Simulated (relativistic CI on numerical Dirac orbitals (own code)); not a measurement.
Level scheme of Hs⁸⁹⁺

Computed by Dirac-Coulomb-Breit CI, separate exchange-only KLI orbitals for each configuration, QED by a radiative potential, unscaled Slater integrals (own radial code, finite nucleus).

Configuration list (outside the closed core [Ne]): 3s²3p⁶3d, 3s²3p⁵3d², 3s3p⁶3d², 3s²3p⁶4s, 3s²3p⁶4p, 3s²3p⁶4d, 3s²3p⁵3d4s, 3s²3p⁶4f, 3s²3p⁵3d4p, 3s²3p⁵3d4d, 3s²3p⁵3d4f, 3s²3p⁶5s, 3s3p⁶3d4s, 3s²3p⁶5p, 3s²3p⁶5d, 3s²3p⁶5f, 3s3p⁶3d4p, 3s²3p⁶5g, 3p⁶3d²4p, 3s3p⁶3d4d, 3s3p⁶4s², 3p⁶3d³, 3p⁵3d⁴, 3p⁵3d³4s, 3p⁶3d²4s, 3p⁵3d²4s². Double excitations out of closed p, d and f shells are left out; levels of such configurations are missing from the list, as are those of other unlisted configurations, and high levels can miss mixing partners. These lack a partner that the ground configuration has and come out too high: 3s²3p⁵3d4p, 3s²3p⁵3d4d, 3s²3p⁵3d4f.

The lowest level is 3s²3p⁶3d ²D3/2, with 100 % of that term; Hund's rules for 3s²3p⁶3d give ²D with J = 3/2, in agreement.

```tsv
No.	Configuration	Term	J	E (eV)	%	Landé g	Lifetime (s)
1	3s²3p⁶3d	²D	3/2	0.00	100	0.768	
2	3s²3p⁵3d²	⁴D°	3/2	421.68	33	0.909	1.15e-10
3	3s²3p⁵3d²	⁴D°	1/2	430.61	73	0.188	1.56e-11
4	3s²3p⁵3d²	⁴F°	5/2	432.72	31	0.973	3.10e-11
5	3s²3p⁵3d²	²G°	7/2	433.38	36	0.995	3.96e-02
6	3s²3p⁶3d	²D	5/2	443.92	100	1.172	2.09e-09
7	3s²3p⁵3d²	²P°	3/2	477.01	38	1.288	6.32e-11
8	3s²3p⁵3d²	⁴D°	5/2	854.59	48	1.211	7.23e-10
9	3s²3p⁵3d²	⁴G°	9/2	858.72	69	1.143	1.46e-09
10	3s²3p⁵3d²	⁴F°	7/2	866.30	49	1.197	3.19e-11
11	3s²3p⁵3d²	⁴D°	3/2	874.52	49	1.082	7.29e-12
12	3s²3p⁵3d²	²H°	11/2	874.77	77	1.102	3.24e-06
13	3s²3p⁵3d²	⁴P°	5/2	876.14	40	1.202	2.21e-11
14	3s²3p⁵3d²	²G°	7/2	879.02	42	1.075	1.53e-10
15	3s²3p⁵3d²	²S°	1/2	892.38	37	1.591	1.15e-10
16	3s²3p⁵3d²	²G°	7/2	898.19	36	1.085	6.21e-11
17	3s²3p⁵3d²	⁴D°	5/2	901.73	51	1.239	5.05e-11
18	3s²3p⁵3d²	²G°	9/2	904.71	66	1.069	6.79e-08
19	3s²3p⁵3d²	⁴S°	3/2	909.04	39	1.454	5.69e-11
20	3s²3p⁵3d²	²D°	3/2	938.65	49	0.860	1.43e-13
21	3s²3p⁵3d²	²F°	5/2	945.93	80	0.875	1.31e-13
22	3s²3p⁵3d²	²P°	1/2	955.02	74	0.599	1.24e-13
23	3s²3p⁵3d²	⁴G°	11/2	1300.03	77	1.202	1.10e-09
24	3s²3p⁵3d²	²D°	5/2	1315.85	53	1.186	7.31e-11
25	3s²3p⁵3d²	⁴F°	9/2	1318.03	53	1.188	1.05e-09
26	3s²3p⁵3d²	²F°	7/2	1325.07	51	1.216	1.17e-12
27	3s²3p⁵3d²	²P°	1/2	1338.16	60	1.066	1.88e-10
28	3s²3p⁵3d²	²F°	7/2	1359.75	48	1.165	3.95e-13
29	3s²3p⁵3d²	²P°	3/2	1376.66	50	1.253	3.51e-12
30	3s²3p⁵3d²	²D°	5/2	1392.91	59	1.148	1.10e-13
31	3s²3p⁵3d²	²P°	3/2	1395.51	62	1.256	1.42e-13
32	3s²3p⁵3d²	⁴G°	5/2	2787.63	49	0.733	3.78e-14
33	3s²3p⁵3d²	²P°	1/2	2862.33	53	0.618	1.17e-14
34	3s²3p⁵3d²	²D°	3/2	2867.48	47	0.789	5.83e-15
35	3s3p⁶3d²	⁴F	3/2	3197.64	71	0.510	5.39e-15
36	3s3p⁶3d²	⁴F	5/2	3214.42	34	1.012	5.28e-15
37	3s²3p⁵3d²	⁴G°	7/2	3220.02	50	0.988	2.25e-12
38	3s²3p⁵3d²	²D°	5/2	3224.15	24	1.034	2.58e-13
39	3s²3p⁵3d²	⁴D°	3/2	3234.42	40	1.126	6.75e-13
40	3s²3p⁵3d²	⁴P°	1/2	3240.33	49	1.752	8.08e-12
41	3s²3p⁵3d²	²H°	9/2	3241.51	57	0.982	8.11e-12
42	3s3p⁶3d²	⁴P	1/2	3250.38	46	2.025	5.33e-15
43	3s²3p⁵3d²	²D°	5/2	3289.43	32	1.118	9.08e-15
44	3s²3p⁵3d²	²F°	7/2	3296.04	53	1.075	9.48e-15
45	3s²3p⁵3d²	²P°	3/2	3306.81	38	1.307	8.90e-15
46	3s3p⁶3d²	⁴F	7/2	3635.46	83	1.178	5.34e-15
47	3s3p⁶3d²	⁴F	5/2	3640.87	56	1.151	5.39e-15
48	3s3p⁶3d²	⁴P	3/2	3652.97	83	1.517	5.39e-15
49	3s3p⁶3d²	²G	9/2	3661.37	76	1.133	5.30e-15
50	3s²3p⁵3d²	⁴D°	7/2	3667.72	41	1.224	5.11e-12
51	3s3p⁶3d²	²F	5/2	3668.76	56	1.078	5.32e-15
52	3s3p⁶3d²	²G	7/2	3676.87	74	0.926	5.38e-15
53	3s²3p⁵3d²	²G°	9/2	3679.22	41	1.105	7.96e-12
54	3s3p⁶3d²	²P	3/2	3682.99	54	1.090	5.34e-15
55	3s²3p⁵3d²	²P°	3/2	3686.81	30	1.290	7.44e-12
56	3s3p⁶3d²	²P	1/2	3692.77	68	1.285	5.33e-15
57	3s²3p⁵3d²	²F°	5/2	3693.29	39	1.064	7.71e-12
58	3s²3p⁵3d²	²P°	1/2	3730.94	71	0.619	4.75e-12
59	3s3p⁶3d²	⁴F	9/2	4079.03	76	1.250	5.35e-15
60	3s3p⁶3d²	²D	5/2	4103.33	49	1.320	5.36e-15
61	3s3p⁶3d²	²F	7/2	4115.65	63	1.080	5.39e-15
62	3s3p⁶3d²	²D	3/2	4124.52	45	1.039	5.38e-15
63	3s3p⁶3d²	²S	1/2	4152.02	63	1.914	5.37e-15
64	3s²3p⁶4s	²S	1/2	4880.99	100	1.978	1.23e-12
65	3s²3p⁶4p	²P°	1/2	5040.00	100	0.642	7.78e-15
66	3s²3p⁵3d4s	⁴P°	1/2	5280.07	79	2.207	1.95e-14
67	3s²3p⁵3d4s	⁴P°	3/2	5299.36	50	1.403	6.77e-14
68	3s²3p⁵3d4s	²F°	7/2	5300.44	52	1.171	1.44e-12
69	3s²3p⁵3d4s	²F°	5/2	5303.59	39	1.003	9.33e-15
70	3s²3p⁵3d4s	²P°	1/2	5303.75	56	0.547	5.46e-15
```

Energies count from the lowest computed level; ° marks odd parity; lifetimes are radiative, by E1, M1, E2, M2, E3 decay to levels of this space only.

The mean weight of the leading LS term, summed over parents, in these 70 levels is 56 %, and that of the leading jj configuration (from the same eigenvectors) 100 %, so jj coupling describes them better and the LS labels are nominal.

At this charge energies of transitions that change n are usually good to better than 1 %, and those within a shell (Δn = 0) to a few per cent.

LS names give the leading component of a level, which can be under half, so a name can repeat, a term be missing and a line seem to break the LS rules.

Run time: the calculation behind this took 1.8 s on one thread of Arm Neoverse V1. The host was shared with other jobs.
